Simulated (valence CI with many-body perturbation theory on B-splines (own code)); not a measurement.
**Energy levels of Md70+**

Computed by relativistic CI+MBPT: three valence electrons over a frozen Dirac-Fock core [Ar] 3d10, a basis of 11 s, 11 p, 10 d, 8 f, 5 g, 2 h functions for each j, with the one-electron correlation potential Σ1, the two-electron term Σ2, the three-electron term Σ3, Breit, model QED; selected CI, second order for the rest, scaled by the run's own slope (own B-spline code, finite nucleus).

No measured spectrum was set against this ion. As an estimate, large intervals hold to a few tenths of a per cent, small ones and those within an open d or f shell to about a per cent.

Levels 91 to 135 of 183, with energies above the lowest level, (4s^2 4p1/2) J=1/2. "Leading %" is the weight of the configuration and term that name the level; weights of strongly mixed levels are sums over their largest components and can fall short. In the jj column 3d3/2^4 stands for four electrons in 3d with j = 3/2.

```tsv
No.	Configuration	Term	J	E (eV)	Leading %	Leading jj	Second component	g
91	4s4p4f	²F	5/2	1888.4	42	4s 4p3/2 4f7/2 (84 %)	34 % 4s4p4f ²D	1.070
92	4p4d²	⁴G°	5/2	1895.6	50	4p1/2 4d3/2^2 (99 %)	37 % 4p4d² ²F°	0.748
93	4s4p4f	²D	3/2	1896.8	79	4s 4p3/2 4f7/2 (91 %)	11 % 4s4p4f ⁴D	0.853
94	4s4p4f	²F	7/2	1904.4	54	4s 4p3/2 4f7/2 (88 %)	18 % 4s4p4f ²G	1.097
95	4s4p4f	²G	9/2	1905.2	78	4s 4p3/2 4f7/2 (97 %)	15 % 4s4p4f ⁴G	1.125
96	4s4p4f	²D	5/2	1910.2	71	4s 4p3/2 4f7/2 (95 %)	9 % 4s4p4f ⁴D	1.176
97	4p4d²	²P°	1/2	1923.8	48	4p1/2 4d3/2^2 (99 %)	37 % 4p4d² ⁴D°	0.647
98	4p4d²	²D°	3/2	1928.8	42	4p1/2 4d3/2^2 (99 %)	33 % 4p4d² ⁴F°	0.794
99	4s4d²	⁴F	9/2	1947.1	64	4s 4d5/2^2 (92 %)	29 % 4s4d² ²G	1.250
100	4s4d²	²D	5/2	1954.1	51	4s 4d5/2^2 (95 %)	37 % 4s4d² ⁴P	1.315
101	4p³	²P°	3/2	1955.8	50	4p3/2^3 (98 %)	28 % 4p³ ²D°	1.310
102	4s4d²	²P	3/2	1964.5	45	4s 4d5/2^2 (95 %)	41 % 4s4d² ²D	1.068
103	4s4d²	²F	7/2	1965.5	60	4s 4d5/2^2 (90 %)	20 % 4s4d² ²G	1.089
104	4s4d²	²S	1/2	1971.3	63	4s 4d5/2^2 (98 %)	19 % 4s4d² ⁴P	1.889
105	4p4d²	⁴G°	7/2	2003.0	46	4p1/2 4d3/2 4d5/2 (88 %)	13 % 4p4d² ²G°	1.006
106	4p4d²	²H°	9/2	2005.6	44	4p1/2 4d3/2 4d5/2 (75 %)	23 % 4p4d² ²G°	0.990
107	4p4d²	²D°	5/2	2005.9	22	4p1/2 4d3/2 4d5/2 (91 %)	19 % 4p4d² ⁴F°	1.036
108	4p4d²	⁴D°	3/2	2010.6	39	4p1/2 4d3/2 4d5/2 (95 %)	19 % 4p4d² ²D°	1.130
109	4p4d²	⁴P°	1/2	2013.4	50	4p1/2 4d3/2 4d5/2 (100 %)	28 % 4p4d² ⁴D°	1.771
110	4p4d²	²F°	7/2	2026.4	21	4p1/2 4d3/2 4d5/2 (58 %)	16 % 4p4d² ²G°	1.070
111	4p²4f	²F°	5/2	2028.7	19	4p1/2 4d3/2 4d5/2 (62 %)	11 % 4p4d² ⁴D°	1.078
112	4p²4f	²G°	7/2	2029.2	52	4p1/2 4p3/2 4f5/2 (88 %)	34 % 4p²4f ⁴G°	0.930
113	4p²4f	⁴G°	5/2	2031.8	43	4p1/2 4p3/2 4f5/2 (92 %)	22 % 4p²4f ²D°	0.884
114	4p²4f	⁴F°	3/2	2034.0	62	4p1/2 4p3/2 4f5/2 (88 %)	14 % 4p²4f ²D°	0.639
115	4p4d²	²P°	3/2	2039.2	20	4p1/2 4d3/2 4d5/2 (68 %)	18 % 4p4d² ⁴D°	1.121
116	4p²4f	²H°	9/2	2042.6	36	4p1/2 4p3/2 4f5/2 (69 %)	19 % 4p²4f ⁴G°	1.021
117	4p²4f	²F°	5/2	2043.4	33	4p1/2 4p3/2 4f5/2 (60 %)	9 % 4p²4f ⁴F°	1.048
118	4p²4f	²D°	3/2	2046.2	36	4p1/2 4p3/2 4f5/2 (73 %)	25 % 4p²4f ⁴D°	1.068
119	4p²4f	²P°	1/2	2047.3	62	4p1/2 4p3/2 4f5/2 (96 %)	34 % 4p²4f ⁴D°	0.431
120	4p²4f	⁴D°	7/2	2053.0	26	4p1/2 4p3/2 4f5/2 (43 %)	18 % 4p²4f ⁴G°	1.154
121	4p²4f	⁴F°	9/2	2064.6	50	4p1/2 4p3/2 4f7/2 (99 %)	33 % 4p²4f ⁴G°	1.234
122	4p²4f	²D°	5/2	2067.0	52	4p1/2 4p3/2 4f7/2 (96 %)	32 % 4p²4f ⁴D°	1.213
123	4p²4f	²H°	11/2	2068.4	63	4p1/2 4p3/2 4f7/2 (96 %)	33 % 4p²4f ⁴G°	1.141
124	4p²4f	²F°	7/2	2068.6	66	4p1/2 4p3/2 4f7/2 (92 %)	10 % 4p²4f ⁴F°	1.101
125	4p²4f	²G°	7/2	2068.7	33	4p1/2 4p3/2 4f7/2 (68 %)	28 % 4p²4f ⁴D°	1.149
126	4p²4f	²G°	9/2	2070.0	63	4p1/2 4p3/2 4f7/2 (84 %)	11 % 4p²4f ²H°	1.098
127	4p²4f	²P°	3/2	2079.3	51	4p1/2 4p3/2 4f7/2 (92 %)	34 % 4p²4f ²D°	1.128
128	4p²4f	²F°	5/2	2080.4	50	4p1/2 4p3/2 4f7/2 (94 %)	22 % 4p²4f ²D°	0.979
129	4s4d4f	⁴H°	7/2	2095.8	85	4s 4d3/2 4f5/2 (99 %)	12 % 4s4d4f ²G°	0.693
130	4s4d4f	⁴F°	3/2	2105.3	62	4s 4d3/2 4f5/2 (96 %)	27 % 4s4d4f ²D°	0.581
131	4s4d4f	⁴H°	9/2	2105.9	46	4s 4d3/2 4f5/2 (93 %)	32 % 4s4d4f ²H°	0.971
132	4s4d4f	⁴F°	5/2	2107.8	35	4s 4d3/2 4f5/2 (96 %)	24 % 4s4d4f ²D°	1.000
133	4s4d4f	⁴G°	5/2	2117.3	62	4s 4d3/2 4f5/2 (96 %)	23 % 4s4d4f ²F°	0.720
134	4s4d4f	⁴G°	7/2	2120.5	43	4s 4d3/2 4f5/2 (91 %)	23 % 4s4d4f ²G°	1.003
135	4s4d4f	²P°	3/2	2127.7	32	4s 4d3/2 4f5/2 (95 %)	26 % 4s4d4f ⁴D°	1.283
```

Where two levels of one J and parity lie close, their mixing, g and order are uncertain.

Time and hardware: the calculation behind this took 3 min of wall time on one thread of Arm Neoverse N1. The host was shared with other jobs.
